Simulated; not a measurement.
Ionisation ladder of nobelium, from No88+ to No101+. Each ion is in the ground configuration listed by NIST, and IE = E(next ion) - E(this ion), with E = 0 for the bare nucleus. All-electron calculation, scalar-relativistic Kohn-Sham, PBE, spin-unpolarised, spherical densities, point nucleus. Program: a radial shooting solver on a logarithmic mesh with Libxc functionals.

| species | configuration | E (hartree) | IE, Delta-SCF (eV) | -e(HOMO) (eV) | HOMO | <r> HOMO (bohr) | IE, NIST (eV) | kind | error (eV) |
|---|---|---|---|---|---|---|---|---|---|
| No88+ | [Ne] 3s2 3p2 | -25324.1955 | 13621.0 | 13534.9 | 3p | 0.122 | 15000 | theory | -1379.0 |
| No89+ | [Ne] 3s2 3p1 | -24823.6324 | 13810.1 | 13723.8 | 3p | 0.122 | 15200 | theory | -1389.9 |
| No90+ | [Ne] 3s2 | -24316.1217 | 15733.8 | 15644.5 | 3s | 0.118 | 15600 | theory | +133.8 |
| No91+ | [Ne] 3s1 | -23737.9160 | 15927.8 | 15837.1 | 3s | 0.117 | 15800 | theory | +127.8 |
| No92+ | [Ne] | -23152.5787 | 33301 | 33066 | 2p | 0.0461 | 31700 | theory | +1600.8 |
| No93+ | [He] 2s2 2p5 | -21928.7987 | 33816 | 33579 | 2p | 0.0459 | 32200 | theory | +1616.5 |
| No94+ | [He] 2s2 2p4 | -20686.0653 | 34334 | 34094 | 2p | 0.0457 | 32700 | theory | +1633.9 |
| No95+ | [He] 2s2 2p3 | -19424.3187 | 34852 | 34611 | 2p | 0.0455 | 33200 | theory | +1652.3 |
| No96+ | [He] 2s2 2p2 | -18143.5210 | 35371 | 35128 | 2p | 0.0453 | 40500 | theory | -5129.2 |
| No97+ | [He] 2s2 2p1 | -16843.6682 | 35888 | 35645 | 2p | 0.0451 | 41200 | theory | -5312.0 |
| No98+ | [He] 2s2 | -15524.8097 | 42367 | 42137 | 2s | 0.0471 | 42100 | theory | +266.9 |
| No99+ | [He] 2s1 | -13967.8565 | 42846 | 42617 | 2s | 0.0469 | 42632 | theory | +213.9 |
| No100+ | [He] | -12393.2969 | 167662 | 166637 | 1s | 0.0115 | 166050 | theory | +1612.5 |
| No101+ | 1s1 | -6231.8142 | 169576 | 168673 | 1s | 0.0115 | 168804 | theory | +772.3 |

Reference values: NIST Atomic Spectra Database (exp. = measured, semi-emp. = semi-empirical, theory = theoretical value adopted there). The ionisation energy per charge of the ion left behind rises most, in proportion, at No100+ ([He]), from 428.46 to 1660.0 eV. Spin polarisation and multiplet splitting are left out, so open shells lie too high by an amount that depends on their filling. Spin-orbit splitting is averaged out at the scalar-relativistic level. Nuclear size, the Breit interaction and QED, all absent here, shift the 1s and 2s values of heavy ions.

Beside tabulated values, note that spin-unpolarised runs miss the spin-polarisation part of the exchange energy of open shells, and scalar-relativistic runs lack spin-orbit coupling.

Cost: 14 timed runs behind this needed 0.02 to 0.06 s of wall time each (median 0.05 s), on one thread (processor not recorded).
